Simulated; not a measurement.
Consider the ligand exchange at the Si–C bond: `C=COC(=O)[SiH3]` + `C=N[SiH2]N` → `C=N[SiH2]N[SiH3]` + `C=COC=O`.

Gas-phase electronic energies from the program, PBE0-D4/def2-TZVP geometries. CCSD(T)/CBS adds triple-zeta CCSD(T) − MP2 to the extrapolated MP2 energy (def2 sets, frozen cores). Functionals use def2-TZVPP. B3LYP here is the variant with VWN-RPA as its local correlation; programs differ in this. Each species was taken in one conformer, which may not be the lowest.

| level | ΔE (kJ/mol) | difference from CCSD(T)/CBS |
| --- | --- | --- |
| ωB97X-V | -57.2 | 1.3 |
| PBE | -42.9 | 15.6 |
| B3LYP | -51.8 | 6.7 |
| HF/def2-TZVPP | -69.5 | -11.0 |
| MP2/def2-TZVPP | -63.5 | -5.0 |
| SCS-MP2/def2-TZVPP | -63.6 | -5.1 |
| CCSD/def2-TZVPP | -61.8 | -3.3 |
| MP2/def2-QZVPP | -63.1 | -4.6 |
| HF/CBS(def2) | -70.2 | -11.7 |
| CCSD/CBS(def2) | -60.8 | -2.3 |
| CCSD(T)/CBS | -58.5 | 0 |

Largest T1 diagnostic among the species: 0.016.

From PBE to PBE0 (25 % exact exchange), in def2-TZVPP and without D4, ΔE moves by −8.6 kJ/mol. In def2-TZVPP, CCSD(T) changes the Hartree–Fock value by +10.0 kJ/mol (the triples alone add +2.4 kJ/mol) and MP2 changes it by +6.0 kJ/mol.

CCSD(T)/CBS has its own doubt, a few kJ/mol and more with outer-core shells, so smaller differences from it don't rank the levels.

Wall-clock times of runs on species here (9 to 13 atoms): PBE0-D4/def2-TZVPP single point (4 runs), 2.3 to 4.4 s each; MP2/def2-QZVPP single point (4 runs), 19 to 33 s each; PBE0-D4/def2-TZVP relaxation (4 runs), 28 to 82 s each; CCSD(T)/def2-TZVPP single point (4 runs), 62 s to 5.1 min each. They ran on 2 to 4 threads of various Arm Neoverse and Intel Xeon processors. The hosts were shared, and the program was a development build.
